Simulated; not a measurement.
The americium ion Am92+, configuration [He] 2s1 (the NIST ground configuration).

Method: non-relativistic Kohn-Sham, LDA (Slater exchange, Perdew-Wang correlation), spin-unpolarised, spherical densities, point nucleus; relativity is left out, which matters for an element this heavy; without spin polarisation the odd electron is poorly described; computed with a radial shooting solver on a logarithmic mesh with Libxc functionals.

Energy parts (Ry):
| part | energy |
|---|---|
| total | -20093.5021 |
| kinetic | 20092.7572 |
| electron-nucleus | -40398.1857 |
| Hartree | 329.1775 |
| exchange-correlation | -117.2512 |

Orbitals (lengths in bohr, moments of r in powers of bohr; r(90%) holds 90 % of the orbital's charge):
\begin{tabular}{lrrrrrr}
orbital & occ. & eigenvalue (Ry) & r(90%) & <1/r> & <r^4> & <r^2> \\ \hline
1s & 2 & -8818.220 & 0.0282 & 94.61 & 2.831e-07 & 0.0003361 \\
2s & 1 & -2166.720 & 0.0974 & 23.40 & 0.00003740 & 0.004782 \\
\end{tabular}

The highest occupied level is 2s at -29480 eV. For comparison, the ionisation energy in NIST's Atomic Spectra Database is 35549 eV (theoretical). In exact Kohn-Sham theory the highest level is minus the ionisation energy; the functional's error, spin-orbit coupling or QED terms that a run lacks, the filling of open shells and the uncertainty of a tabulated value can all part the two. Virial ratio -V/T = 2.00004. The electron density at the nucleus is 5.743e+05 e/bohr^3. Summed over all electrons, <r^2> = 0.005454 bohr^2, which gives a Langevin (diamagnetic) susceptibility term of -0.00432 x 10^-6 cm^3/mol.

Time and hardware: the run behind this took 0.02 s (wall time) on one thread (processor not recorded).
